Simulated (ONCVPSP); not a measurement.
**Sr: ONCV pseudisation with LDA (Perdew-Wang 92), scalar-relativistic reference atom.**

- Element: strontium
- Generator: ONCVPSP 4.0.1
- Type: optimised norm-conserving Vanderbilt (ONCV)
- Functional: LDA (Perdew-Wang 92)
- Relativity: scalar-relativistic
- Frozen core: [Ar] 3d10 4s2
- Valence charge: 8
- Reference configuration: 4p6 5s2
- Partial waves: 5s: rc 3.20 bohr, ncon 4, nbas 9, qcut 2 1/bohr, 1 projector; 4p: rc 2.00 bohr, ncon 4, nbas 9, qcut 8.5 1/bohr, 2 projectors, debl 1.4 Ha; d scattering state at 0.31 Ha: rc 2.50 bohr, ncon 5, nbas 10, qcut 3.7 1/bohr, 2 projectors, debl 3.7 Ha
- Local potential: polynomial inside 1.50 bohr (lpopt 4, dvloc0 0 Ha)
- Core correction: Teter function, fcfact 2, rcfact 1.55

In the d channel the program set the typed energies aside and used 0.050, 3.750 Ha.

Calculated quality:

```
Cutoffs needed             : 17 Ha and 22 Ha (the cutoffs (Ha) at which the residual kinetic energy of the hardest occupied pseudo-wave falls to 1 and 0.1 mHa per electron) The cutoffs count occupied waves only; projector 2 of the d channel, the hardest unoccupied one, needs 63 Ha at the loose tolerance.
Ghost test                 : ghosts flagged at negative energy: s at -58.1 eV; no localised positive-energy state flagged; a true bound ghost makes a file unfit for plane-wave use
Configuration tests        : 1 of 4 tests not solved or not reliable
rms error of d²Exc/dni dnj : 5.44 mHa without and 2.31 mHa with the model core
```

Generation and tests took about 4.3 s on one core of a shared server CPU.
